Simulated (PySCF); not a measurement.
SMILES COC(=O)CC[SiH3] (C4H10O2Si) (GFN2-xTB optimised geometry):

```
17

C      2.305    -1.791    -0.593
O      0.885    -1.696    -0.578
C      0.370    -0.611     0.000
O      1.044     0.266     0.481
C     -1.131    -0.611     0.000
C     -1.657     0.817     0.000
Si    -0.822     1.920     1.323
H      2.735    -0.943    -1.128
H      2.541    -2.723    -1.099
H      2.694    -1.797     0.427
H     -1.491    -1.199    -0.847
H     -1.445    -1.121     0.916
H     -2.735     0.790     0.158
H     -1.499     1.254    -0.987
H     -0.487     1.135     2.509
H      0.269     2.723     0.791
H     -1.883     2.862     1.730
```

Level of theory: B3LYP/def2-SVP run with PySCF 2.14.0.

Problem. What are the frontier orbital energies and the dipole moment?

Solution. HOMO-2 -8.61 eV, HOMO-1 -8.21 eV, HOMO -7.66 eV, LUMO -0.06 eV, LUMO+1 1.23 eV; dipole moment 2.97 D.

On the same geometry PBE/def2-SVP (PySCF) gives HOMO-2 -7.37 eV, HOMO-1 -7.09 eV, HOMO -6.36 eV, LUMO -0.91 eV, LUMO+1 0.66 eV; dipole moment 3.03 D.

Meta-Löwdin charges at B3LYP/def2-SVP: C1 -0.08, O2 -0.33, C3 0.51, O4 -0.44, C5 -0.19, C6 -0.39, Si7 0.53, H8 0.11, H9 0.12, H10 0.11, H11 0.11, H12 0.12, H13 0.10, H14 0.10, H15 -0.11, H16 -0.10, H17 -0.14.
